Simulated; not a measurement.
Results of a calculation; reference values are marked as such.
Lr47+, 56 electrons, occupied as [Kr] 4d10 4f10.

Level of theory: non-relativistic Kohn-Sham, LB94 model potential, spin-polarised, spherical densities, point nucleus; open shells are filled with parallel spins first (spin-orbit coupling, left out, can overturn this in heavy ions); relativity is left out, which matters for an element this heavy (a radial shooting solver on a logarithmic mesh with Libxc functionals).

Energy parts (hartree):
part                   energy
kinetic            32264.7470
electron-nucleus  -72251.2120
Hartree             8187.4113
(The LB94 potential has no energy functional, so no total or exchange-correlation energy is given.)

Orbitals (lengths in bohr, moments of r in powers of bohr; r(max) is where P^2 peaks):
orbital  occ.  eigenvalue (hartree)  <1/r>    r(max)
1s down     1             -4749.788  102.5  0.009744
1s up       1             -4749.788  102.5  0.009744
2s down     1             -902.5495  24.43   0.05252
2s up       1             -902.5362  24.43   0.05252
2p down     3             -879.1195  24.50   0.04058
2p up       3             -879.1097  24.50   0.04058
3s up       1             -287.6426  9.768    0.1406
3s down     1             -287.5300  9.775    0.1406
3p up       3             -275.9167  9.744    0.1314
3p down     3             -275.8259  9.750    0.1314
3d up       5             -254.0028  9.704    0.1018
3d down     5             -253.9600  9.708    0.1018
4s up       1             -123.3502  4.669    0.2974
4s down     1             -123.0657  4.662    0.2975
4p up       3             -117.6981  4.615    0.2925
4p down     3             -117.4081  4.608    0.2926
4d up       5             -107.2112  4.510    0.2771
4d down     5             -106.9090  4.504    0.2772
4f up       7             -92.95526  4.350    0.2253
4f down     3             -92.65675  4.350    0.2250
5s up       0             -68.89690  2.657    0.5441
5s down     0             -68.78246  2.654    0.5447
5p up       0             -66.19188  2.617    0.5468
5p down     0             -66.07870  2.613    0.5475

The highest occupied level is 4f down at -2521.3 eV. The spin density at the nucleus is -2.19 e/bohr^3 (1s 0.05, 2s 0.49, 3s -12.93, 4s 10.21). Spin moment in Bohr magnetons: 4. The electron density at the nucleus is 7.909e+05 e/bohr^3. For comparison, the ionisation energy in NIST's Atomic Spectra Database is 2380 eV (theoretical). In exact Kohn-Sham theory the highest level is minus the ionisation energy, but local and semilocal functionals leave it too shallow, through self-interaction and a potential that decays too fast; potentials with the right tail come closer.

Cost: the run behind this took 0.26 s (wall time) on one thread (processor not recorded).
